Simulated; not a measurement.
Reaction (substitution at a C–In bond): `[F][InH][CH2]I` + HBr → `BrCI` + `[F][InH2]`

Gas-phase electronic energies from the program, PBE0-D4/def2-TZVP geometries. CCSD(T)/CBS is the MP2 limit (def2-TZVPP, def2-QZVPP) plus CCSD(T) − MP2 in def2-TZVPP, frozen cores. Functionals use def2-TZVPP. Elements past krypton have def2 core potentials. For Br, I, In outer-core shells are correlated without core-valence functions, which leaves a few kJ/mol of doubt a bond. Scalar relativity is left out up to krypton. Each species was taken in one conformer, which may not be the lowest.

`[F][InH][CH2]I`:

Z-matrix (Å, degrees):
```
In
C 1 2.136
I 1 3.315 2 39.7
F 1 1.962 2 107.7 3 97.8
H 1 1.696 2 138.3 3 -77.9
H 2 1.086 1 117.1 3 114.8
H 2 1.086 1 113.4 3 -113.4
```

HBr:

Z-matrix (Å, degrees):
```
Br
H 1 1.420
```

`BrCI`:

Z-matrix (Å, degrees):
```
C
Br 1 1.920
I 1 2.126 2 114.5
H 1 1.084 2 108.0 3 -119.4
H 1 1.084 2 108.0 3 119.4
```

`[F][InH2]`:

Z-matrix (Å, degrees):
```
In
F 1 1.961
H 1 1.702 2 110.4
H 1 1.702 2 110.4 3 180.0
```

Problem. Is it downhill or uphill in electronic energy at CCSD(T)/CBS, and by how much? (An estimate is asked.)

Solution. Computed: Uphill: ΔE = +65.6 kJ/mol.

Problem. What do these levels give: BLYP-D4, B97M-V, PBE0-D4, r2SCAN0-D4, CAM-B3LYP-D4, ωB97X-V, B2PLYP, PBE, HF/def2-SVP, HF/def2-TZVPP, MP2/CBS(def2), CCSD/CBS(def2)? (Estimate.)

Solution. The program gave: BLYP-D4 47.7, B97M-V 49.0, PBE0-D4 54.2, r2SCAN0-D4 57.5, CAM-B3LYP-D4 52.0, ωB97X-V 52.9, B2PLYP 55.6, PBE 50.7, HF/def2-SVP 58.4, HF/def2-TZVPP 51.4, MP2/CBS(def2) 68.0, CCSD/CBS(def2) 64.5 kJ/mol.

Problem. What do rigid-rotor, harmonic-oscillator terms from PBE0-D4/def2-TZVP frequencies (298.15 K, 1 bar) make of the CCSD(T)/CBS value? (An estimate is asked.)

Solution. The calculation gave: ΔZPE = +2.2 kJ/mol, ΔH = +64.5 kJ/mol, ΔS = 3 J/(mol·K), ΔG = +63.6 kJ/mol. Modes under 50 cm⁻¹ make the entropy rough.

Largest T1 diagnostic among the species: 0.016.

In def2-TZVPP, CCSD(T) changes the Hartree–Fock value by +10.3 kJ/mol (the triples alone add +1.1 kJ/mol) and MP2 changes it by +12.7 kJ/mol. From BLYP to BHLYP (50 % exact exchange), in def2-TZVPP and without D4, ΔE moves by +4.8 kJ/mol.

Wall times of runs on species here (2 to 7 atoms): BLYP-D4/def2-TZVPP single point (4 runs), 0.44 to 4.2 s each; PBE0-D4/def2-TZVPP single point (4 runs), 0.5 to 5.5 s each; r2SCAN0-D4/def2-TZVPP single point (4 runs), 0.9 to 9 s each; B97M-V/def2-TZVPP single point (4 runs), 1.4 to 17 s each; MP2/def2-QZVPP single point (2 runs), 11 to 28 s each; CCSD(T)/def2-QZVPP single point (2 runs), 6.5 to 46 s each. They ran on 2 threads of AMD EPYC 7R13 or Arm Neoverse V1 (where recorded). Some hosts were shared, so the times are rough. The program was a development build.
